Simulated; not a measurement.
Reactions of C$_{2}$H$_{9}$BSn, SMILES `B[CH2][SnH2][CH3]`.

Calculated with an electronic-structure code (gas phase, PBE0-D4/def2-TZVP geometries, no zero-point term in ΔE). CBS: MP2 limit from def2 TZ/QZ plus the TZ coupled-cluster correction, frozen cores. Functionals use def2-TZVPP. def2 core potentials past Kr. For As, Mg, Se, Sn outer-core shells are correlated without core-valence functions, which leaves a few kJ/mol of doubt a bond. Scalar relativity is left out up to krypton. One conformer a species, not always the lowest.

```tsv
reaction	CCSD(T)/CBS(def2) (eV)
`B[CH2][SnH2][CH3]` + `N[SiH]([SiH3])S` → `BN[SiH]([SiH3])S` + `[CH3][SnH2][CH3]`	?
`B[CH2][SnH2][CH3]` + `C=C(C)F` → `BC/C=C(/C)F` + `[CH3][SnH3]`	0.58
`B[CH2][SnH2][CH3]` + `N1[SiH2][AsH]1` → `C[As]1N[SiH2]1` + `B[CH2][SnH3]`	0.18
`B[CH2][SnH2][CH3]` + `[SH][Mg][SH]` → `C[S][Mg][SH]` + `B[CH2][SnH3]`	0.68
`B[CH2][SnH2][CH3]` + `OC(F)=[Se]` → `BCOC(F)=[Se]` + `[CH3][SnH3]`	1.07
```

Q: Fill in the missing values. (An estimate is asked.)

A: The calculation gave: `B[CH2][SnH2][CH3]` + `N[SiH]([SiH3])S` → `BN[SiH]([SiH3])S` + `[CH3][SnH2][CH3]`: -1.09 eV.

Largest T1 diagnostic: 0.016, for `OC(F)=[Se]`.

Wall times of runs on species here (5 to 14 atoms): PBE0-D4/def2-TZVPP single point (14 runs), 0.95 to 5.5 s each; PBE0-D4/def2-TZVP vibrational analysis (9 runs), 21 s to 2.5 min each. They ran on 2 to 4 threads of various AMD EPYC, Arm Neoverse and Intel Xeon processors (where recorded). Some hosts were shared, so the times are rough. The program was a development build.
